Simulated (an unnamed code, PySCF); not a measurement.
Torsion F1–Al2–Si3–H5 in AlFH4Si (SMILES [F][AlH][SiH3]); at each angle all else is relaxed with GFN2-xTB, and the levels are single points there.
Geometry at 60° (charge 0, multiplicity 1):
```xyz
7

F      2.36529    -1.26079    -0.06723
Al     1.36586     0.05396     0.01497
Si    -1.04566    -0.04120    -0.00109
H      2.24635     1.32899     0.10676
H     -1.62356    -0.81569     1.11962
H     -1.61530    -0.67035    -1.21342
H     -1.69003     1.28422     0.07879
```
Energies count from the point at 60°.

Correlated levels freeze the cores. CBS: X⁻³ extrapolation of the correlation energy, Hartree–Fock from the larger set. Rows in 3-21G, 6-31G*, LANL2DZ carry no dispersion term and start afresh at each structure (6-31G* with six Cartesian d functions). LANL2DZ brings its own core potentials from Na on.

Programs: the unnamed code with Gaussian orbitals; PySCF for 3-21G rows, 6-31G* rows, LANL2DZ rows. Values without a source in brackets are computed.

Energies in kJ/mol.

```tsv
dihedral (°)	BP86/6-31G*	B3LYP/3-21G	B3LYP/LANL2DZ	wB97M-V/def2-TZVPP	MP2/CBS(cc-pV(T+d)Z, cc-pV(Q+d)Z) + ΔCCSD(T)/cc-pV(T+d)Z
0	0.6	0.5	0.6	0.3	0.3
20	0.4	0.3	0.4	0.2	0.2
40	0.1	0.1	0.1	0.1	0.1
60	0.0	0.0	0.0	0.0	0.0
80	0.1	0.1	0.1	0.1	0.1
100	0.4	0.4	0.5	0.2	0.3
120	0.6	0.5	0.6	0.3	0.4
```
